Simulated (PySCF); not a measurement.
# Substituent chemical shifts

Parent skeleton `[F:1][C:2]([F:3])([F:4])[SiH2:5][SH:6]`; one hydrogen on atom 6 is replaced by X. Hydrogens on one atom are averaged.

Computational details: coordinates at the GFN2-xTB level, PBE0/pcSseg-1 with gauge-including orbitals, in PySCF 2.14 (relativity neglected, no solvent, equivalent nuclei averaged, a single conformation).

δ = σ(ref) − σ, references computed at the same level: 19F against CFCl3; 13C and 29Si and 1H against TMS; CS2 for 33S.

Parent (X = H): F1/F3/F4 -74.5, C2 138.5, Si5 -33.5, S6 -301.9, H(Si5) 4.91 ppm. Effects are Δδ = δ(X) − δ(H), positive for deshielding.

Known members:
| X | F1/F3/F4 | C2 | Si5 | S6 | H(Si5) |
| --- | --- | --- | --- | --- | --- |
| CH3 | +4.7 | -0.6 | +3.8 | +71.8 | -0.11 |
| iPr | +5.8 | +0.3 | -9.6 | +208.3 | +0.05 |
| vinyl | +5.2 | -0.7 | +0.3 | +191.0 | +0.08 |

Four more derivatives gave (Δδ, ppm):
```
compound  F1/F3/F4    C2   Si5      S6  H(Si5)
       1      +5.0  -0.1  -1.0  +108.5   -0.08
       2      +5.5  +0.3  -7.5  +244.3   +0.03
       3      +5.3  +0.3  -1.0  +164.8   -0.08
       4      +5.1  -0.3  +0.4  +143.9   -0.01
```

Question: Their substituents are C2H5, cPr, nPr, tBu. Which is which?

Answer: 1: X = nPr (CCCS[SiH2]C(F)(F)F); 2: X = tBu (CC(C)(C)S[SiH2]C(F)(F)F); 3: X = cPr (FC(F)(F)[SiH2]SC1CC1); 4: X = C2H5 (CCS[SiH2]C(F)(F)F).

Unscaled 19F shifts against computed CFCl3 carry errors that often reach 10 to 50 ppm.

Cost: 8 timed runs behind this (PBE0/pcSseg-1 NMR shielding; inputs of 9 to 21 atoms) needed 21 to 98 s of wall time each (median 67 s), on one thread of Arm Neoverse N1 or Intel Xeon at 2.5 GHz. The hosts were shared, so the times are rough.
